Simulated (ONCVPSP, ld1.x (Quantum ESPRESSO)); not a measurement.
Pseudopotentials across the periodic table

Generated with ld1.x 7.5 (TM, RRKJ, ultrasoft, PAW), atompaw 4.2 or ONCVPSP 4.0.1. The cutoff is in Ry: for ld1.x and atompaw files where the sum of valence levels is converged to 10 mRy in a Bessel basis, for ONCV files where the hardest occupied wave has 1 mHa per electron of residual kinetic energy. The error is the largest all-electron minus pseudo excitation energy over each file’s own test configurations (ionisations up to +4, promotions, holes and added fractions of an electron), all of which were solved. The labels leave out finer settings (local radius, basis sizes, second energies), which also bear on the numbers. Spin-polarised tests are not counted. The rows are a selection from randomly drawn settings: files with unsolved tests, undetermined cutoffs or missed reference levels are left out.

A true bound ghost makes a file unfit for plane-wave use even where its test errors are small: the radial tests pick states by their node count and pass the ghost by.

| element | potential | cutoff (Ry) | largest error (meV) | bound ghosts |
| --- | --- | --- | --- | --- |
| Zn | ONCV, LDA (Perdew-Wang 92), fully relativistic, rc 2.05/0.90/1.00 (spd), local smoothed, core correction yes, reference 3p6 3d10 4s1, qcut 4.1/13.5/16, projectors 2/1/2 | 194 | -115 | s |
| Ga | RRKJ, PBE, scalar-relativistic, rc 1.80/1.65/1.00 (spd), local smoothed, core correction no, reference 3d10 4s2 4p1 | 180 | -315 | s |
| Cs | ONCV, LDA (Perdew-Zunger), non-relativistic, rc 2.85/3.25/3.05 (spd), local smoothed, core correction yes, reference 5s2 5p6 6s0.5, qcut 5.6/4.9/3, projectors 2/2/2 | 17 | -4.7 | none |
| Ce | ONCV, PBE, scalar-relativistic, rc 2.40/2.55/3.10/1.20 (spdf), local smoothed, core correction yes, reference 4f0.5 5s2 5p6 5d1.5 6s2, qcut 4.7/5.6/4.6/16.5, projectors 2/2/2/2 | 197 | -199 | s |
| Os | ONCV, PW91, scalar-relativistic, rc 1.50/1.70/2.30 (spd), local smoothed, core correction yes, reference 5s2 5p6 5d5, qcut 8.7/7.2/8.1, projectors 3/2/2 | 55 | +22 | none |
| Ir | ONCV, LDA (Perdew-Zunger), scalar-relativistic, rc 1.65/1.10/1.95 (spd), local smoothed, core correction yes, reference 5s2 5p6 5d8 6s1, qcut 6.6/6.9/8.8, projectors 2/2/2 | 205 | -6.7 | s |

Question: Fill in the row for Ge: ONCV, BLYP, scalar-relativistic, rc 1.65/1.40/1.40 (spd), local d, core correction yes, reference 4s2, qcut 4.4/4.9/7, projectors 2/2/0.

Answer: cutoff 18 Ry, largest error +19 meV, bound ghosts: s.

Question: Fill in the row for Am: ONCV, PBE, scalar-relativistic, rc 2.00/3.25/2.60/1.20 (spdf), local smoothed, core correction yes, reference 5f7 6s2 6p6 7s1.5 7p0.5, qcut 5.9/5/3.1/8.1, projectors 2/2/2/2.

Answer: cutoff 362 Ry, largest error -11 meV, bound ghosts: s, p.

Cost: 8 timed runs behind this needed 3 to 8.7 s of wall time each (median 4.6 s), on one thread (processor not recorded).
